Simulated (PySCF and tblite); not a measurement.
The numbers below are computed, except where a source is named.
Bond rotations in several molecules: saddles from GFN2-xTB searches, energies PBE0/pcSseg-1 + D3(BJ) // GFN2-xTB, GFN2-xTB thermal terms, Eyring rates at 298.15 K with equivalent paths and no tunnelling (PySCF, tblite). ΔE(end) is the energy of the other minimum.

Question: Order these motions by free-energy barrier at 298.15 K, lowest first.
A. [CH3:1][S:2][Si:3]([CH3:4])([CH3:5])[CH:6]([F:7])[F:8]: rotation about the Si3–C6 bond (torsion S2–Si3–C6–F7 from 171° to 72°, falling)
B. [CH3:1][Se:2][Se:3][CH:4]([F:5])[F:6]: rotation about the Se2–Se3 bond (torsion C1–Se2–Se3–C4 from 86° to 274°, rising)
C. [O:1]=[C:2]([SiH3:3])/[C:4]([Cl:5])=[C:6](\[OH:7])[SiH3:8]: rotation about the C2–C4 bond (torsion O1–C2–C4–Cl5 from -180° to -2°, rising)
D. [O:1]=[CH:2][NH:3]/[CH:4]=[CH:5]\[C:6]([F:7])([F:8])[F:9]: rotation about the C4–N3 bond (torsion C5–C4–N3–C2 from 180° to 318°, rising)
E. [CH3:1][C:2](=[S:3])/[CH:4]=[CH:5]/[B:6]([F:7])[F:8]: rotation about the B6–C5 bond (torsion F7–B6–C5–C4 from -180° to 0°, rising)
F. [O:1]=[CH:2][c:3]1[cH:4][cH:5][cH:6][cH:7][c:8]1[OH:9]: rotation about the C8–O9 bond (torsion C3–C8–O9–H from 0° to 180°, rising)

Answer: A (1.9 kcal/mol), E (5.0 kcal/mol), B (8.1 kcal/mol), D (11.2 kcal/mol), F (14.7 kcal/mol), C (18.7 kcal/mol).

Question: Give the values.

Answer: 
```json
{"molecule": "[CH3:1][S:2][Si:3]([CH3:4])([CH3:5])[CH:6]([F:7])[F:8]", "motion": "rotation about the Si3–C6 bond (torsion S2–Si3–C6–F7 from 171° to 72°, falling)", "ΔE‡ (kcal/mol)": "1.7", "ΔG‡": "1.9", "ΔE(end)": "same", "k (s⁻¹)": "4.7×10¹¹"}
{"molecule": "[CH3:1][C:2](=[S:3])/[CH:4]=[CH:5]/[B:6]([F:7])[F:8]", "motion": "rotation about the B6–C5 bond (torsion F7–B6–C5–C4 from -180° to 0°, rising)", "ΔE‡ (kcal/mol)": "4.8", "ΔG‡": "5.0", "ΔE(end)": "same", "k (s⁻¹)": "2.5×10⁹"}
{"molecule": "[CH3:1][Se:2][Se:3][CH:4]([F:5])[F:6]", "motion": "rotation about the Se2–Se3 bond (torsion C1–Se2–Se3–C4 from 86° to 274°, rising)", "ΔE‡ (kcal/mol)": "7.6", "ΔG‡": "8.1", "ΔE(end)": "same", "k (s⁻¹)": "7.7×10⁶"}
{"molecule": "[O:1]=[CH:2][NH:3]/[CH:4]=[CH:5]\\[C:6]([F:7])([F:8])[F:9]", "motion": "rotation about the C4–N3 bond (torsion C5–C4–N3–C2 from 180° to 318°, rising)", "ΔE‡ (kcal/mol)": "12.0", "ΔG‡": "11.2", "ΔE(end)": "8.9", "k (s⁻¹)": "7.6×10⁴"}
{"molecule": "[O:1]=[CH:2][c:3]1[cH:4][cH:5][cH:6][cH:7][c:8]1[OH:9]", "motion": "rotation about the C8–O9 bond (torsion C3–C8–O9–H from 0° to 180°, rising)", "ΔE‡ (kcal/mol)": "16.1", "ΔG‡": "14.7", "ΔE(end)": "12.2", "k (s⁻¹)": "208"}
{"molecule": "[O:1]=[C:2]([SiH3:3])/[C:4]([Cl:5])=[C:6](\\[OH:7])[SiH3:8]", "motion": "rotation about the C2–C4 bond (torsion O1–C2–C4–Cl5 from -180° to -2°, rising)", "ΔE‡ (kcal/mol)": "19.4", "ΔG‡": "18.7", "ΔE(end)": "14.2", "k (s⁻¹)": "0.26"}
```

Such barriers can be off by 1 to 3 kcal/mol. Paths on which GFN2-xTB and DFT differ by 4 kcal/mol or more were left out.

For scale, the study of CS[Si](C)(C)C(F)F took 87 s on 1 thread of Arm Neoverse V1, shared host (rough), peak memory 0.91 GiB, launched as `OMP_NUM_THREADS=1 python ens_run.py task.json out`.
